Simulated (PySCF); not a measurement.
NbCpOMe2, C₇H₁₁NbO (singlet state).
Z-matrix (Å and degrees, PBE0-D3(BJ)/def2-SVP geometry), rows numbered from 1:
```
Nb
C   1  2.4419
C   2  1.4221  1   78.25
C   3  1.4066  1   74.61  2   116.68
C   4  1.4199  1   69.17  3   117.21
C   2  1.4163  1   71.83  3  -113.86
H   2  1.0898  1  116.58  3   124.49
H   3  1.0883  1  120.64  2  -119.87
H   4  1.0890  1  120.85  3  -123.09
H   5  1.0896  1  117.50  4  -124.54
H   6  1.0886  1  114.66  2   123.08
O   1  1.7055  2  107.91  3   179.28
C   1  2.1624  2  138.30  3    40.96
H  13  1.1029  1  112.43  2   -49.79
H  13  1.1061  1  104.56  2  -167.86
H  13  1.1016  1  114.94  2    74.92
C   1  2.1638  2   90.83  3   -75.59
H  17  1.1033  1  112.20  2    83.06
H  17  1.1018  1  114.66  2   -41.05
H  17  1.1055  1  105.23  2  -158.64
```

The closed-shell ground state was solved at several levels (PySCF, density fitting, gas phase). Atoms past krypton carry effective core potentials; spin–orbit coupling is left out.

```csv
level,basis functions,total energy (Eh),HOMO (eV),LUMO (eV),gap (eV),dipole (D)
CAM-B3LYP/def2-SVPD,285,-405.1489,-8.57,-0.88,7.69,3.23
PBE0/pcSseg-1 (def2-TZVP on Nb),231,-405.1815,-7.34,-1.95,5.39,3.02
```

Problem. Estimate the row for KT2/pcSseg-1 (def2-TZVP on Nb), a basis of 231 functions; the other rows only guide the guess.

Solution. Total energy -411.8372 Eh, HOMO -6.27 eV, LUMO -2.94 eV, gap 3.33 eV, dipole 2.87 D.

Problem. Over all these levels, which gives the widest orbital gap and which the narrowest?

Solution. CAM-B3LYP/def2-SVPD (range-separated hybrid) has the widest, 7.69 eV, and KT2/pcSseg-1 (def2-TZVP on Nb) (GGA) the narrowest, 3.33 eV. Functional and basis both differ between the two, so the spread mixes both effects.

Problem. How far do the dipole and the HOMO energy spread over the levels?

Solution. The dipole runs from 2.87 to 3.23 D (mean 3.04 D) and the HOMO from -8.57 to -6.27 eV.

Wall times with 20 atoms in the input: PBE0/pcSseg-1 Nb:def2-TZVP NMR shielding, 97 s; KT2/pcSseg-1 Nb:def2-TZVP NMR shielding, 2.3 min; TDDFT CAM-B3LYP/def2-SVPD, 2.7 min. They ran on one thread of Intel Xeon Platinum 8259CL. This isn't a like-for-like benchmark. The hosts were shared with other jobs.
